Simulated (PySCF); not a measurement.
**²⁹Si chemical shifts**

PySCF calculation with NMR shieldings at PBE0/pcSseg-1/GIAO and geometry: GFN2-xTB; in vacuum, relativity neglected, one conformer, equivalent nuclei averaged.

Shieldings were converted by a linear fit to measured shifts: ²⁹Si (scatter 8.9 ppm rms, 25.8 ppm with the 6 outliers that the fit left out vs TMS, solution or neat liquid). Occasional misses reach two or three times the rms, and more in compound classes unlike the fitted ones.

Q: Give the ²⁹Si shifts of `N[SiH2][SiH2]CC(F)(F)F`, `C1=C[C@H](C2CCC2)[SiH2][SiH2]1`, `C[SiH2]O[SiH2]/N=C(\C)C=O`, `C[C@H]1N[SiH2][SiH2]C1(F)F`, `F[SiH2]C(F)(F)CN[SiH3]`, `O[SiH2]Nc1cncnc1`, `ClC[SiH2]C1=C[C@@H]1C(Cl)(Cl)Cl`, `CN([SiH3])C[Si](F)(F)F`, `FC(F)(F)[SiH2]CN[SiH3]`, `C#C[C@H](C)C[SiH2][SiH2][SiH2]F`.

A: 
```tsv
compound	environment	δ (ppm)
[NH2:1][SiH2:2][SiH2:3][CH2:4][C:5]([F:6])([F:7])[F:8]	Si2: silicon bonded to N, Si, 2 H	-48.2
[NH2:1][SiH2:2][SiH2:3][CH2:4][C:5]([F:6])([F:7])[F:8]	Si3: silicon bonded to C, Si, 2 H	-73.1
[CH:1]1=[CH:2][C@H:3]([CH:4]2[CH2:5][CH2:6][CH2:7]2)[SiH2:8][SiH2:9]1	Si9: silicon bonded to C, Si, 2 H, in a 5-membered ring	-65.9
[CH:1]1=[CH:2][C@H:3]([CH:4]2[CH2:5][CH2:6][CH2:7]2)[SiH2:8][SiH2:9]1	Si8: silicon bonded to C, Si, 2 H, in a 5-membered ring	-70.0
[CH3:1][SiH2:2][O:3][SiH2:4]/[N:5]=[C:6](\[CH3:7])[CH:8]=[O:9]	Si2: silicon bonded to C, O, 2 H	-27.2
[CH3:1][SiH2:2][O:3][SiH2:4]/[N:5]=[C:6](\[CH3:7])[CH:8]=[O:9]	Si4: silicon bonded to N, O, 2 H	-47.3
[CH3:1][C@H:2]1[NH:3][SiH2:4][SiH2:5][C:6]1([F:7])[F:8]	Si4: silicon bonded to N, Si, 2 H, in a 5-membered ring	-51.9
[CH3:1][C@H:2]1[NH:3][SiH2:4][SiH2:5][C:6]1([F:7])[F:8]	Si5: silicon bonded to C, Si, 2 H, in a 5-membered ring	-69.2
[F:1][SiH2:2][C:3]([F:4])([F:5])[CH2:6][NH:7][SiH3:8]	Si2: silicon bonded to C, F, 2 H	-1.0
[F:1][SiH2:2][C:3]([F:4])([F:5])[CH2:6][NH:7][SiH3:8]	Si8: silicon bonded to N, 3 H	-49.7
O[SiH2]Nc1cncnc1	silicon bonded to N, O, 2 H	-40.5
ClC[SiH2]C1=C[C@@H]1C(Cl)(Cl)Cl	silicon bonded to 2 C, 2 H	-53.9
[CH3:1][N:2]([SiH3:3])[CH2:4][Si:5]([F:6])([F:7])[F:8]	Si3: silicon bonded to N, 3 H	-40.7
[CH3:1][N:2]([SiH3:3])[CH2:4][Si:5]([F:6])([F:7])[F:8]	Si5: silicon bonded to C, 3 F	-51.6
[F:1][C:2]([F:3])([F:4])[SiH2:5][CH2:6][NH:7][SiH3:8]	Si5: silicon bonded to 2 C, 2 H	-50.2
[F:1][C:2]([F:3])([F:4])[SiH2:5][CH2:6][NH:7][SiH3:8]	Si8: silicon bonded to N, 3 H	-52.0
[CH:1]#[C:2][C@H:3]([CH3:4])[CH2:5][SiH2:6][SiH2:7][SiH2:8][F:9]	Si8: silicon bonded to F, Si, 2 H	7.3
[CH:1]#[C:2][C@H:3]([CH3:4])[CH2:5][SiH2:6][SiH2:7][SiH2:8][F:9]	Si6: silicon bonded to C, Si, 2 H	-65.5
[CH:1]#[C:2][C@H:3]([CH3:4])[CH2:5][SiH2:6][SiH2:7][SiH2:8][F:9]	Si7: silicon bonded to 2 Si, 2 H	-116.3
```

Run times: 10 timed runs behind this (PBE0/pcSseg-1 NMR shielding; inputs of 16 to 23 atoms) took 53 to 95 s of wall time each (median 60 s), on one thread of Arm Neoverse N1 or Arm Neoverse V2. The hosts were shared with other jobs, which can slow a run.
